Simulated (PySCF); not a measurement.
An unknown is described by computed data only.

Elements present: C, H, N, O and Si. Monoisotopic mass: 149.0328 u.

- Rotational structure: rotational constants A, B, C: 2.202, 0.816, 0.741 GHz [GFN2-xTB]
- NMR, other nuclei: isotropic shieldings of nuclei other than C and H, by class: 236 (1 N), 280 (1 O), 301 (1 O), 398 (1 Si), 404 (1 Si) ppm [GIAO PBE0/pcSseg-1]
- Dipole: 1.91 D [PBE0/pcSseg-1]
- 13C NMR: chemical shifts (computed TMS as zero) by class: 149.0 (1 C), 117.9 (1 C), 66.3 (1 C) ppm [GIAO PBE0/pcSseg-1]
- 1H NMR: chemical shifts (computed TMS as zero) by class: 6.31 (1 H), 5.94 (1 H), 5.58 (1 H), 5.22 (3 H), 4.70 (1 H), 4.58 (1 H), 4.53 (1 H), 0.79 (2 H) ppm [GIAO PBE0/pcSseg-1]

The electronic properties come from PySCF, for the isolated species, density fitting. Levels stand in brackets. The structure is a single GFN2-xTB conformer in the gas phase; no vibrational or solvent corrections. GFN2-xTB frequencies show an imaginary mode (31i cm⁻¹), so this geometry is no minimum at that level. NMR classes are plain means over equivalent atoms (diastereotopic ones count apart unless rotation or inversion swaps them), as if these changed places fast.

**Question.** Which formula fits the mass and the elements?

**Answer.** C3H11NO2Si2 (calculated 149.0328). No other formula that holds each of these elements comes within 0.0003 u with a fitting electron parity and a possible valence count.

**Question.** Propose a structure and show how it fits.

**Answer.** Numbering: `[CH2:1]=[CH:2][CH2:3][O:4][Si@H:5]([NH2:6])[O:7][SiH3:8]`. Its formula, C3H11NO2Si2, gives 1 degree of unsaturation: 0 rings and 1 π bond in the structure found. 3 carbons fall into 3 classes; from least to most shielded: alkene CH carbon [C2] (149.0 ppm), terminal =CH2 carbon [C1] (117.9 ppm), sp3 carbon bound to oxygen [C3] (66.3 ppm). Hydrogen classes from least to most shielded: 1 H on an alkene CH carbon, C2 (6.31 ppm), 1 H on a terminal =CH2 carbon, C1 (5.94 ppm), 1 H on a terminal =CH2 carbon, C1 (5.58 ppm), 3 H on an oxygen-bound silicon, Si8 (5.22 ppm), 1 H on an sp3 carbon bound to oxygen, C3 (4.70 ppm), 1 H on an sp3 carbon bound to oxygen, C3 (4.58 ppm), 1 H on an oxygen-bound silicon, Si5 (4.53 ppm), 2 H on a silicon-bound nitrogen, N6 (0.79 ppm). The other shieldings belong to: 236 ppm, silicon-bound nitrogen [N6]; 280 ppm, siloxane oxygen [O7]; 301 ppm, silyl ether oxygen [O4]; 398 ppm, oxygen-bound silicon [Si8]; 404 ppm, oxygen-bound silicon [Si5]. The optimised geometry has point group C1 and is an asymmetric top. Structure: `C=CCO[Si@H](N)O[SiH3]`. Computed isomers that give other values at the same levels: `CC(=O)O[SiH2]CN[SiH3]` (13C chemical shifts (computed TMS as zero) by class: 176.8 (1 C), 32.4 (1 C), 23.9 (1 C) ppm); `COC[SiH2]N([SiH3])C=O` (13C chemical shifts (computed TMS as zero) by class: 174.1 (1 C), 66.2 (1 C), 63.7 (1 C) ppm); `COCC(=O)N[SiH2][SiH3]` (13C chemical shifts (computed TMS as zero) by class: 179.9 (1 C), 76.8 (1 C), 60.3 (1 C) ppm). The assignments are read from this structure; whether some other isomer fits the data as well wasn't checked. The mirror image fits equally.

Time and hardware: 4 timed runs behind this (PBE0/pcSseg-1 NMR shielding; inputs of 19 atoms) took 63 to 83 s of wall time each, on one thread of Arm Neoverse N1. The hosts were shared, so the times are rough.
